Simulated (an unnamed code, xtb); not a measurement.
# A geometry optimisation of C3H2Sn with r2SCAN-D4/def2-SVP

The starting geometry of this gas-phase triplet was built from a drawn formula by distance geometry and a force field; its bonds are those of `[C]=[CH][Sn]#[CH]`.

```yaml
atoms:
  - { symbol: C, position_ang: [-0.4560, -2.5447, 0.9013] }
  - { symbol: C, position_ang: [-0.8108, -1.4145, 0.2309] }
  - { symbol: C, position_ang: [1.2035, 1.8639, 0.9298] }
  - { symbol: Sn, position_ang: [0.2637, 0.3765, 0.6033] }
  - { symbol: H, position_ang: [-1.6504, -1.4300, -0.5172] }
  - { symbol: H, position_ang: [1.7425, 2.7417, 1.1031] }
```

**Question.** Predict what becomes of its bonds when it is optimised with r2SCAN-D4/def2-SVP.

**Answer.** It rearranges, giving a structure given below by its coordinates. Distances that change by over a tenth: C3–Sn4 (1.79 → 2.14 Å). Contacts that open: C2–Sn4 (2.12 → 3.37 Å). Contacts that close: C1–Sn4 (3.02 → 2.15 Å).

The energy falls by 3.83 eV over 23 steps:

| step | E − E(last) (eV) |
| --- | --- |
| 1 | 3.831 |
| 3 | 2.646 |
| 6 | 1.664 |
| 8 | 1.262 |
| 11 | 1.023 |
| 13 | 0.889 |
| 16 | 0.367 |
| 18 | 0.075 |
| 21 | 0.001 |
| 23 | 0.000 |

Final geometry (Å):

```yaml
atoms:
  - { symbol: C, position_ang: [-0.7179, -0.6432, 0.2103] }
  - { symbol: C, position_ang: [-1.0154, -1.8255, 0.0621] }
  - { symbol: C, position_ang: [1.4742, 1.4041, 1.1655] }
  - { symbol: Sn, position_ang: [-0.5016, 1.4884, 0.3466] }
  - { symbol: H, position_ang: [-1.2487, -2.8697, -0.0566] }
  - { symbol: H, position_ang: [2.3019, 2.0388, 1.5232] }
```

From the same start GFN2-xTB reaches the same bonding as this run.

No frequencies were run, so the end isn't proven a minimum. Open shells are spin-unrestricted. The triplet needn't be the ground state. Atoms past krypton carry core potentials, without spin–orbit terms. Run with the unnamed code, 4 min on 1 thread of Arm Neoverse V1, with other jobs on the host.
